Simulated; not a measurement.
Isolated molecules relaxed with PBE0-D4/def2-TZVP; ΔE leaves out vibrations. CCSD(T)/CBS adds triple-zeta CCSD(T) − MP2 to the extrapolated MP2 energy (def2 sets, frozen cores). This one scheme is used for every species. DFT in def2-TZVPP. B3LYP here is the variant with VWN-RPA as its local correlation; programs differ in this. For Ge outer-core shells are correlated without core-valence functions, which leaves a few kJ/mol of doubt a bond. Scalar relativity is left out up to krypton. Each species was taken in one conformer, which may not be the lowest.

`C[SiH2][GeH2][SH]` + H–F → `C[SiH2][GeH2][F]` + H₂S  (ligand exchange at a Ge–S bond)

Question: Is it downhill or uphill in electronic energy at CCSD(T)/CBS, and by how much? (Estimate.)

Answer: The calculation gave: Nearly level: ΔE = +1.6 kJ/mol.

Question: What do these levels give: r2SCAN-D4, B2PLYP, r2SCAN, B3LYP, MP2/def2-TZVPP, CCSD/def2-TZVPP, CCSD(T)/def2-TZVPP, MP2/def2-QZVPP, SCS-MP2/def2-QZVPP, HF/CBS(def2), MP2/CBS(def2), CCSD/CBS(def2)? (An estimate is asked.)

Answer: The calculation gave: r2SCAN-D4 -6.9, B2PLYP -12.2, r2SCAN -8.5, B3LYP -18.5, MP2/def2-TZVPP 4.4, CCSD/def2-TZVPP -6.0, CCSD(T)/def2-TZVPP -2.6, MP2/def2-QZVPP 5.9, SCS-MP2/def2-QZVPP -5.1, HF/CBS(def2) -28.6, MP2/CBS(def2) 8.6, CCSD/CBS(def2) -1.8 kJ/mol.

Largest T1 diagnostic among the species: 0.012.

In def2-TZVPP, CCSD(T) changes the Hartree–Fock value by +22.9 kJ/mol (the triples alone add +3.4 kJ/mol) and MP2 changes it by +29.9 kJ/mol. The D4 term adds +9.8 kJ/mol with B3LYP and +5.5 kJ/mol with PBE0; it sums over pairs of atoms, weighted by their polarisabilities, and B3LYP, whose exchange is more repulsive, gets the larger term. From PBE to PBE0 (25 % exact exchange), in def2-TZVPP and without D4, ΔE moves by +3.6 kJ/mol.

Wall-clock times of runs on species here (2 to 12 atoms): PBE0-D4/def2-TZVPP single point (4 runs), 0.15 to 5.5 s each; PBE0-D4/def2-TZVP vibrational analysis (3 runs), 1.2 s to 2.4 min each; PBE0-D4/def2-TZVP relaxation (4 runs), 0.6 to 46 s each; CCSD(T)/def2-TZVPP single point (4 runs), 0.25 s to 5.3 min each. They ran on 2 to 4 threads of Arm Neoverse V1 or Arm Neoverse V2 (where recorded). Some hosts were shared, so the times are rough. The program was a development build.
